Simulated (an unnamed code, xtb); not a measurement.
Final energies of C2H9BN (charge -1), multiplicity 1 in kcal/mol relative to the start "C[BH-](C)N", each level at its own relaxed geometry (xtb for GFN2-xTB, else the unnamed code in def2-TZVPD; the unnamed code runs restricted). An optimiser finds the nearest stationary point, so a lower structure may exist.

Each isomer stands in the conformation that its start led to.

The structure taken as zero, at PBE0-D3(BJ)/def2-TZVPD:

```xyz
13

N     -0.5027     1.5281     0.4725
C     -1.0992    -0.9997     0.3203
C      1.3409    -0.1740    -0.4619
B     -0.2568     0.2286    -0.3604
H      0.0197     2.3071     0.0815
H     -0.1344     1.4127     1.4151
H     -0.7602    -1.1995     1.3517
H     -2.1736    -0.7779     0.3777
H     -0.9869    -1.9433    -0.2327
H      1.7691    -0.3837     0.5337
H      1.5167    -1.0704    -1.0774
H      1.9450     0.6353    -0.9003
H     -0.6776     0.4366    -1.5198
```
Charge -1, spin multiplicity 1.

| start | ends at PBE0-D3(BJ) as | GFN2-xTB | PBE0-D3(BJ) |
|---|---|---|---|
| C[BH-](C)N | same bonds (C1) | 0.0 | 0.0 |
| [BH3-]N(C)C | same bonds (Cs) | -10.9 | 22.8 |
| CC[BH2-]N | same bonds (C1) | -1.6 | 8.8 |
| C[BH2-]CN | same bonds (C1) | 9.0 | 21.9 |
| C[BH2-]NC | same bonds (C1) | -3.2 | 13.8 |
| [BH3-]CCN | same bonds (Cs) | 1.3 | 24.0 |
| [BH3-][C@H](C)N | same bonds (C1) | 3.9 | 24.3 |
